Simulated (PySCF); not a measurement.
Gas-phase reaction: 3 SnH3Cl + CH3Cl + 3 C4H8 (cyclic) = 3 Sn(CH3)4 + CCl4

Computed with PySCF and rigid-rotor harmonic-oscillator thermochemistry at 1 bar. † marks an energy on the PBE0/def2-TZVP geometry and frequencies. All species are closed-shell singlets. B3LYP is the form with VWN-RPA correlation. Sn: scalar-relativistic def2 core potential, no spin-orbit coupling. SnH3Cl: computed as isolated molecules; such fragments, hydroxides, amides, oligomers or adducts are transient or little studied in the gas. The harmonic model lacks anharmonicity and excited electronic states, which grow with temperature; levels with a mode under 35 cm⁻¹ are left out. Internal rotation in Sn(CH3)4 is treated as a harmonic vibration of one conformer, which makes the entropy rough.

| level | ΔE electronic, kJ | ΔH°(298 K), kJ | ΔS°(298 K), J/K | ΔG°(1800 K), kJ |
|---|---|---|---|---|
| B3LYP/def2-TZVP† | -71 | -35 | -308 | 379 |
| HF/def2-TZVP† | 70 | 105 | -308 | 520 |
| r2SCAN/def2-TZVP† | -128 | -93 | -308 | 322 |
| ωB97M-V/def2-TZVP† | -112 | -77 | -308 | 338 |
| ωB97X-V/def2-TZVP† | -90 | -54 | -308 | 360 |
ΔH° is lowest at r2SCAN/def2-TZVP† and highest at HF/def2-TZVP†. No reference value is set beside these.
